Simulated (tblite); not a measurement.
Species: C4H9BS2.
Atom-mapped SMILES: `[BH2:1][C@@H:2]1[CH2:3][CH2:4][S:5][S:6][CH2:7]1` (hydrogens: H8, H9 on B1; H10 on C2; H11, H12 on C3; H13, H14 on C4; H15, H16 on C7)

Structure used (GFN2-xTB), in Å, numbered top down from 1:
```xyz
16
C4H9BS2 angstrom
B     -1.9005   -1.0231   -0.1596
C     -0.5766   -0.1951   -0.4345
C      0.5971   -0.7822    0.3784
C      1.9388   -0.1271    0.0793
S      1.9772    1.6015    0.6771
S      0.5509    2.3513   -0.5710
C     -0.8321    1.2692   -0.0545
H     -2.4481   -1.5830   -1.0245
H     -2.3246   -1.0633    0.9281
H     -0.2863   -0.2102   -1.4910
H      0.6811   -1.8480    0.1497
H      0.3852   -0.6847    1.4458
H      2.1598   -0.1172   -0.9882
H      2.7433   -0.6307    0.6130
H     -1.7024    1.6608   -0.5787
H     -0.9704    1.3907    1.0195
```

Computed values, GFN2-xTB/tblite, gas phase, harmonic and unscaled. Errors from tens to a few hundred cm⁻¹ against measured bands are possible. Modes of hydrogen on boron can be 10 to 20 % off. One conformer, not necessarily the lowest. The optimisation stopped once no atom felt more than 0.01 eV/Å.

Lowest wavenumbers of the output (negative numbers stand for imaginary wavenumbers):
```
mode    cm-1
  1    -140.9
  2     120.4
  3     185.8
  4     219.1
  5     254.5
  6     268.7
  7     332.2
  8     401.5
  9     477.8
 10     511.0
 11     667.3
 12     694.6
 13     774.8
 14     811.1
 15     816.9
```

**Question.** Is this structure a minimum?

**Answer.** No. 1 mode is imaginary beyond 20i (141i cm⁻¹), so at this level the point lies at or near a first-order saddle.

**Question.** Which atoms move in the imaginary mode?

**Answer.** 141i: H8 (B–H hydrogen) 62 %, H9 (B–H hydrogen) 19 %. These are shares of the mass-weighted motion.

**Question.** What is the remedy?

**Answer.** Step along that mode in both directions, optimise again with tighter thresholds and repeat the frequencies. The zero-point energy of this point (77.2 kcal/mol) counts the 41 real modes alone, and thermal corrections from it aren't those of a minimum.

Hardware: one thread of an Arm Neoverse N1, shared host with 64 logical CPUs at a one-minute load of 58. Cost: 0.88 s of wall time. The figure is for the frequency step alone.
